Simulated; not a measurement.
Reactions of C₂H₉BSSi, SMILES `CB[SiH2]SC`.

Isolated molecules relaxed with PBE0-D4/def2-TZVP; ΔE leaves out vibrations. CCSD(T)/CBS is the MP2 limit (def2-TZVPP, def2-QZVPP) plus CCSD(T) − MP2 in def2-TZVPP, frozen cores. This one scheme is used for every species. DFT in def2-TZVPP. def2 core potentials past Kr. For Ge, Hf, I outer-core shells are correlated without core-valence functions, which leaves a few kJ/mol of doubt a bond. Scalar relativity is left out up to krypton. One conformer a species, not always the lowest.

```tsv
reaction	PBE0-D4 (eV)	r2SCAN-D4 (eV)	B2PLYP (eV)	CCSD(T)/CBS(def2) (eV)
`CB[SiH2]SC` + `CCF` → `CBC(C)F` + `CS[SiH3]`	-0.11	-0.16	-0.19	-0.16
`CB[SiH2]SC` + HI → `CS[SiH2]I` + `BC`	-1.05	-1.07	-1.11	-1.13
`CB[SiH2]SC` + `O[SiH2][O][GeH3]` → `CO[SiH2][O][GeH3]` + `CB[SiH2]S`	0.48	0.47	0.45	0.49
`CB[SiH2]SC` + `[OH][Hf]([Cl])([Cl])[Cl]` → `C[O][Hf]([Cl])([Cl])[Cl]` + `CB[SiH2]S`	0.29	0.29	0.23	0.31
```

Largest T1 diagnostic: 0.014, for `C[O][Hf]([Cl])([Cl])[Cl]`.

Wall-clock times of runs on species here: PBE0-D4/def2-TZVP vibrational analysis (9 runs), 3.6 s to 4.3 min each. They ran on 2 to 4 threads of various Arm Neoverse and Intel Xeon processors (where recorded). Some shared hosts; development build.
